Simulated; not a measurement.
`C[SiH2][SiH](C)F` and `BC[SiH](C)F` differ in one atom or group.

PBE0-D4/def2-TZVP geometries, multiplicity 1. Each molecule was computed in one conformer, which needn't be the lowest.

```json
{"property": "LUMO energy (PBE0/def2-TZVPP) / eV", "`C[SiH2][SiH](C)F`": "-0.11"}
{"property": "HOMO energy (ωB97M-V/def2-TZVPP) / eV", "`C[SiH2][SiH](C)F`": "-9.80"}
{"property": "LUMO energy (B3LYP/def2-TZVPP) / eV", "`C[SiH2][SiH](C)F`": "-0.30"}
{"property": "size of the dipole moment (B3LYP/def2-TZVPP) / D", "`C[SiH2][SiH](C)F`": "1.15"}
{"property": "HOMO–LUMO gap (PBE/def2-TZVPP) / eV", "`C[SiH2][SiH](C)F`": "5.60"}
{"property": "HOMO energy (B3LYP/def2-TZVPP) / eV", "`C[SiH2][SiH](C)F`": "-7.56"}
```

Problem. What does the change do to each property? (Best estimate.)

Solution. The calculation gave: 
| property | `BC[SiH](C)F` | shift |
| --- | --- | --- |
| LUMO energy (PBE0/def2-TZVPP) / eV | -1.48 | -1.37 |
| HOMO energy (ωB97M-V/def2-TZVPP) / eV | -11.17 | -1.37 |
| LUMO energy (B3LYP/def2-TZVPP) / eV | -1.69 | -1.39 |
| size of the dipole moment (B3LYP/def2-TZVPP) / D | 0.90 | -0.25 |
| HOMO–LUMO gap (PBE/def2-TZVPP) / eV | 5.18 | -0.42 |
| HOMO energy (B3LYP/def2-TZVPP) / eV | -8.72 | -1.16 |

With PBE0 the HOMO falls by 1.20 eV and the LUMO falls by 1.37 eV, so the gap narrows by about 0.17 eV. PBE moves the HOMO by -1.07 eV and ωB97M-V by -1.37 eV. Dipoles are sizes alone; their direction can turn.

B3LYP here is the variant with VWN-RPA as its local correlation; programs differ in this.

Positive LUMOs are unbound, so they and the gaps depend on the basis.

Wall times of runs on species here (13 to 14 atoms): PBE0-D4/def2-TZVPP single point (2 runs), 1.9 to 4.2 s each; B97M-V/def2-TZVPP single point, 4.7 s; wB97M-V/def2-TZVPP single point (2 runs), 6.5 to 15 s each; PBE0-D4/def2-TZVP relaxation (2 runs), 13 to 49 s each; PBE0-D4/def2-TZVP vibrational analysis, 1.8 min. They ran on 4 threads of AMD EPYC 9R45 or Arm Neoverse V1. The hosts were shared with other jobs. The program was a development build.
